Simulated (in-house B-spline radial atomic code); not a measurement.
# Am²¹⁺: [Xe] 4f14 5d6

Method: Dirac-Kohn-Sham RPBE, spherical fractional occupations, Fermi nucleus of rms radius 5.9048 fm. Calculated with a radial B-spline atomic code at the basis-set limit.

Z_r = [3n² - l(l+1)]/(2<r>); Z_e = n√(-2ε); the last column is Slater's effective charge. Values are occupation-weighted means over j. An effective charge above Z reflects the relativistic contraction of the inner shells.

```
shell  electrons   ε (eV)  <r> (bohr)     Z_r    Z_e  Slater
   1s          2  -125560     0.01302  115.23  96.07   94.70
   2s          2   -24128     0.05379  111.54  84.22   90.85
   2p          6   -20340     0.05043   99.16  77.33   90.85
   3s          2  -6504.5      0.1402   96.31  65.59   83.75
   3p          6    -5441      0.1441   86.76  59.99   83.75
   3d         10  -4383.5      0.1328   79.07  53.85   73.85
   4s          2  -2028.7      0.3031   79.17  48.84   67.25
   4p          6  -1674.6      0.3251   70.74  44.38   67.25
   4d         10  -1282.4      0.3387   62.00  38.83   55.85
   4f         14  -901.11      0.3304   54.48  32.55   44.45
   5s          2  -792.07      0.6089   61.58  38.15   37.35
   5p          6  -672.07      0.6681   54.64  35.14   37.35
   5d          6   -532.6      0.7434   46.41  31.28   25.25
```

The least bound orbital is 5d5/2 at -527.4 eV, and it is also the most diffuse (<r> = 0.7506 bohr).

Spin-orbit splittings of the orbital energies (j = l + 1/2 above j = l - 1/2 when positive): 2p 4494 eV, 3p 1045 eV, 3d 208.3 eV, 4p 278.7 eV, 4d 50.99 eV, 4f 13.8 eV, 5p 75.97 eV, 5d 12.96 eV.

For the 1s electron the small component carries 13.7 % of the norm, the zero-frequency Breit interaction raises the level by 572.4 eV, self-energy by 399.9 eV, and vacuum polarisation lowers it by 104.6 eV.

The calculation behind this needed 1.7 s of wall time on one thread (processor not recorded).
